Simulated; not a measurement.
Results of a calculation; reference values are marked as such.
All-electron atom: the plutonium ion Pu3+ in [Rn] 5f5. Code: a radial shooting solver on a logarithmic mesh with Libxc functionals. Model: Dirac Kohn-Sham, PBE, spin-unpolarised, spherical densities, finite nucleus; open shells fill j = l - 1/2 first; Fermi nuclear charge, rms radius 5.8948 fm.

Spin-orbit splittings of the eigenvalues, e(l+1/2) - e(l-1/2), with zeta = 2 splitting/(2l+1) and mean radii in bohr:

| shell | occ. | splitting (eV) | zeta (eV) | <r> j=l-1/2 | <r> j=l+1/2 |
|---|---|---|---|---|---|
| 2p | 6 | 4261 | 2841 | 0.04413 | 0.05463 |
| 3p | 6 | 987.2 | 658.2 | 0.1336 | 0.1525 |
| 3d | 10 | 198.0 | 79.18 | 0.1313 | 0.1369 |
| 4p | 6 | 260.2 | 173.5 | 0.3070 | 0.3439 |
| 4d | 10 | 47.54 | 19.02 | 0.3398 | 0.3507 |
| 4f | 14 | 12.62 | 3.606 | 0.3379 | 0.3433 |
| 5p | 6 | 63.18 | 42.12 | 0.6640 | 0.7432 |
| 5d | 10 | 9.419 | 3.768 | 0.8270 | 0.8548 |
| 5f | 5 | 1.127 | 0.3220 | 1.285 | 1.318 |
| 6p | 6 | 10.57 | 7.047 | 1.558 | 1.779 |
| 6d | 0 | 0.9020 | 0.3608 | 2.430 | 2.518 |

The calculation behind this took 0.27 s (wall time) on one thread (processor not recorded).
